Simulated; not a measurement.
All-electron atom: Al3+ in [He] 2s2 2p5 3p1 (not the ground configuration). All-electron calculation, scalar-relativistic Kohn-Sham, XLYP, spin-polarised, spherical densities, point nucleus; open shells are filled with parallel spins first. Program: a radial shooting solver on a logarithmic mesh with Libxc functionals.

Radial electron density D(r) = 4 pi r^2 rho(r):

r (bohr)  D(r) (e/bohr)   spin D(r)
0.004897         0.3839  -0.0000367
0.005521         0.4797  -0.0000446
0.006176         0.5894  -0.0000530
0.006963         0.7332  -0.0000629
0.007851         0.9098  -0.0000731
0.008852          1.126  -0.0000825
0.009981          1.388  -0.0000892
0.01125           1.705  -0.0000895
0.01259           2.058  -0.0000789
0.01419           2.507  -0.0000468
0.016             3.037   0.0000218
0.01804           3.658    0.000151
0.02034           4.376    0.000377
0.02293           5.195    0.000759
0.02565           6.051     0.00133
0.02892           7.060     0.00230
0.03261           8.150     0.00383
0.03677           9.296     0.00619
0.04146           10.46     0.00980
0.04674           11.60      0.0152
0.0527            12.65      0.0233
0.05895           13.48      0.0343
0.06646           14.15      0.0510
0.07494           14.52      0.0749
0.08449           14.54       0.108
0.09526           14.19       0.155
0.1074            13.47       0.217
0.1201            12.54       0.293
0.1355            11.37       0.396
0.1527            10.19       0.526
0.1722            9.167       0.683
0.1942            8.474       0.865
0.2189            8.230        1.07
0.2448            8.440        1.27
0.2761            9.072        1.47
0.3113            9.963        1.65
0.3509            10.87        1.77
0.3957            11.54        1.82
0.4461            11.73        1.78
0.499             11.36        1.66
0.5626            10.37        1.46
0.6344            8.885        1.20
0.7153            7.106       0.929
0.8064            5.292       0.688
0.9093            3.672       0.510
1.025             2.402       0.413
1.147             1.579       0.396
1.293             1.050       0.436
1.458            0.7904       0.506
1.644            0.6825       0.567
1.853            0.6247       0.584
2.089            0.5533       0.541
2.337            0.4568       0.454
2.635            0.3328       0.332
2.971            0.2125       0.212
3.35             0.1176       0.118
3.777           0.05569      0.0557
4.258           0.02220      0.0222
4.763          0.007832     0.00783
5.37           0.002052     0.00205
6.055         0.0004197    0.000420

D(r) has 2 maxima, at r = 0.0799, 0.439 bohr, and minima at 0.219 bohr, inside which lie 2.22 electrons.

The run behind this took 0.08 s of wall time on one thread (processor not recorded).
